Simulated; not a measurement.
def2 core potentials replace the inner electrons of Sn.

**adamantane-like cage (HSn)3(cyclopentylSn)O6 (charge 0, multiplicity 1)**

Method: CAM-B3LYP-D3(BJ)/def2-SVP // B3LYP-D3(BJ)/def2-SVP.

| Item | Value |
|---|---|
| HOMO | -9.17 eV |
| dipole moment | 2.14 D |
| LUMO | -0.65 eV |
| HOMO–LUMO gap | 8.52 eV |
| total energy | -40971.13 eV |
| cost | very roughly 80 core-seconds |

```xyz
27

Sn    -0.7622    -0.0857    -0.1151
Sn    -0.6135    -2.5191    -2.5440
Sn    -3.1033    -0.1713    -2.6311
Sn    -3.1166    -2.5891    -0.2098
O      0.3262    -1.2822    -1.3041
O     -1.9729     0.8865    -1.3791
O     -1.9853    -1.3418     0.8522
O     -4.1342    -1.4158    -1.4616
O     -1.8373    -3.5785    -1.3770
O     -1.8252    -1.3471    -3.6119
H      0.4149    -3.4808    -3.4986
H     -4.0822     0.7728    -3.6524
H     -4.1064    -3.6039     0.7301
C      0.5623     1.1002     1.0864
C      1.5511     1.9125     0.2341
C      2.6857     2.2689     1.2273
C      2.5960     1.2244     2.3770
C      1.4800     0.2385     1.9669
H     -0.0619     1.7642     1.7058
H      1.9461     1.2804    -0.5781
H      1.0896     2.7946    -0.2337
H      2.5445     3.2870     1.6212
H      3.6665     2.2557     0.7290
H      2.3248     1.7209     3.3218
H      3.5509     0.7067     2.5525
H      0.9591    -0.2126     2.8245
H      1.9031    -0.5853     1.3677
```
